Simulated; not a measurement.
A set of 12 reactions (substitution), with CCSD(T)/CBS values in kJ/mol:

| reaction | ΔE |
| --- | --- |
| `FC(F)(F)C[O][Ti]([Cl])([Cl])[Cl]` + `[SiH3]S` → `FC(F)(F)S[SiH3]` + `C[O][Ti]([Cl])([Cl])[Cl]` | 37.7 |
| `CC1(Cl)O[SiH2]1` + `[CH3][SbH][SH]` → `C[S][SbH][CH3]` + `ClC1O[SiH2]1` | 34.8 |
| `F/C=C/C(F)F` + H₂S → `F/C=C\S` + `FCF` | 19.8 |
| `CC/C=C/S` + `[NH2][AlH][Cl]` → `C[NH][AlH][Cl]` + `C/C=C/S` | 43.2 |
| `BN(C)CC=C` + HCl → `C=CCCl` + `BNC` | 4.1 |
| `[SiH3]CCCCl` + CH₃OH → `COCC[SiH3]` + `CCl` | 36.6 |
| `OC(Cl)O[SiH3]` + CH₃OH → `COC(O)Cl` + `O[SiH3]` | -15.5 |
| `O=CC(O)Br` + H₂S → `O=CC(O)S` + HBr | -0.2 |
| `COC(=N)I` + `C=N` → `C=NC(=N)OC` + HI | -43.7 |
| `C=[CH][InH][CH3]` + `BN` → `BNC=C` + `[CH3][InH2]` | 28.6 |
| `CC(C)(O)Cl` + `CC(O)F` → `COC(C)F` + `CC(O)Cl` | 63.0 |
| `C=NC(=C)N` + `BO` → `BOC(=C)N` + `C=N` | 37.2 |

Calculated with an electronic-structure code (gas phase, PBE0-D4/def2-TZVP geometries, no zero-point term in ΔE). CCSD(T)/CBS is the MP2 limit (def2-TZVPP, def2-QZVPP) plus CCSD(T) − MP2 in def2-TZVPP, frozen cores. This one scheme is used for every species. Double bonds are as drawn, so ΔE can hold a change between cis and trans. DFT in def2-TZVPP. B3LYP here is the variant with VWN-RPA as its local correlation; programs differ in this. Elements past krypton have def2 core potentials. For Br, I, In, Sb, Ti outer-core shells are correlated without core-valence functions, which leaves a few kJ/mol of doubt a bond. Scalar relativity is left out up to krypton. Each species was taken in one conformer, which may not be the lowest.

(1) Give the mean, mean absolute and largest difference (level minus CCSD(T)/CBS, kJ/mol) for: PBE-D4, r2SCAN-D4, B3LYP-D4, ωB97X-V, ωB97M-V, PBE, r2SCAN, PBE0, B3LYP, MP2/def2-TZVPP, SCS-MP2/def2-TZVPP, HF/def2-QZVPP, MP2/CBS(def2), CCSD/CBS(def2). (Best estimate.)

The largest T1 diagnostic in the set is 0.024, for `C[O][Ti]([Cl])([Cl])[Cl]` (customary mark 0.02).

CCSD(T)/CBS is a level of theory with its own doubt, and the functionals carry their triple-zeta basis error, so these figures describe this set and don't rank the functionals.

Answers

(1) The program gave:
| level | mean | mean absolute | largest |
| --- | --- | --- | --- |
| PBE-D4 | -4.8 | 5.9 | -17.4 |
| r2SCAN-D4 | -3.7 | 4.3 | -16.5 |
| B3LYP-D4 | -4.5 | 5.6 | -14.5 |
| ωB97X-V | -3.5 | 4.2 | -11.9 |
| ωB97M-V | -2.3 | 3.2 | -9.1 |
| PBE | -6.2 | 7.1 | -17.2 |
| r2SCAN | -4.1 | 4.8 | -16.4 |
| PBE0 | -5.1 | 5.2 | -16.7 |
| B3LYP | -6.7 | 7.6 | -16.6 |
| MP2/def2-TZVPP | 1.7 | 2.8 | 6.4 |
| SCS-MP2/def2-TZVPP | -0.4 | 1.3 | -2.8 |
| HF/def2-QZVPP | -6.4 | 10.0 | -23.7 |
| MP2/CBS(def2) | 1.9 | 4.0 | 8.4 |
| CCSD/CBS(def2) | -0.4 | 1.4 | -3.3 |

Wall-clock times of runs on species here (2 to 16 atoms): PBE-D4/def2-TZVPP single point (45 runs), 0.2 to 11 s each on 2 to 8 threads, plus one NVIDIA H100 GPU for one of the runs; wB97X-V/def2-TZVPP single point (45 runs), 0.45 to 18 s each on 2 to 8 threads, plus one NVIDIA H100 GPU for one of the runs; CCSD(T)/def2-QZVPP single point (10 runs), 0.95 to 87 s each on 2 threads; CCSD(T)/def2-TZVPP single point (45 runs), 0.25 s to 27 min each on 2 to 8 threads, plus one NVIDIA H100 GPU for one of the runs. They ran on various AMD EPYC, Arm Neoverse and Intel Xeon processors (where recorded). Some hosts and some GPUs were shared, and the program was a development build.
